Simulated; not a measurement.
Reactions of CH$_{5}$BF$_{2}$Si, SMILES `C[SiH2]B(F)F`.

Gas-phase electronic energies from the program, PBE0-D4/def2-TZVP geometries. CCSD(T)/CBS adds triple-zeta CCSD(T) − MP2 to the extrapolated MP2 energy (def2 sets, frozen cores). This one scheme is used for every species. def2 core potentials past Kr. For Ge, Sb, Se outer-core shells are correlated without core-valence functions, which leaves a few kJ/mol of doubt a bond. Scalar relativity is left out up to krypton. Each species was taken in one conformer, which may not be the lowest.

Q: Order these by ΔE at CCSD(T)/CBS, lowest first. (An estimate is asked.)
A. `C[SiH2]B(F)F` + CH₃NH₂ → `CNB(F)F` + `C[SiH3]`
B. `C[SiH2]B(F)F` + `CO[SiH2][SiH3]` → `FB(F)[SiH3]` + `CO[SiH](C)[SiH3]`
C. `C[SiH2]B(F)F` + `O[SiH2][CH2][GeH3]` → `O[SiH2]B(F)F` + `C[SiH2][CH2][GeH3]`
D. `C[SiH2]B(F)F` + `[F][SbH][SH]` → `C[SiH2][SbH][SH]` + boron trifluoride
E. `C[SiH2]B(F)F` + `C=CCC(F)S` → `C[SiH2]C(F)S` + `C=CCB(F)F`
F. `C[SiH2]B(F)F` + `S[SiH](Cl)Cl` → `C[SiH2]S[SiH](Cl)Cl` + `FBF`
G. `C[SiH2]B(F)F` + H₂S → `C[SiH2]B(F)S` + H–F
H. `C[SiH2]B(F)F` + `B[Se]C` → `B[SiH2]C` + `C[Se]B(F)F`

A: D (-151.9 kJ/mol), A (-142.9 kJ/mol), F (-99.7 kJ/mol), E (-45.4 kJ/mol), B (-5.4 kJ/mol), C (+9.6 kJ/mol), H (+48.2 kJ/mol), G (+73.3 kJ/mol).

Largest T1 diagnostic: 0.014, for `[F][SbH][SH]`.

Wall-clock times of runs on species here (2 to 15 atoms): PBE0-D4/def2-TZVP relaxation (25 runs), 0.6 to 78 s each on 2 to 4 threads, plus one NVIDIA H100 GPU for 4 of the runs; PBE0-D4/def2-TZVP vibrational analysis (20 runs), 1.2 s to 4.9 min each on 2 to 4 threads. They ran on various AMD EPYC, Arm Neoverse and Intel Xeon processors (where recorded). Some hosts and some GPUs were shared with other jobs. The program was a development build.
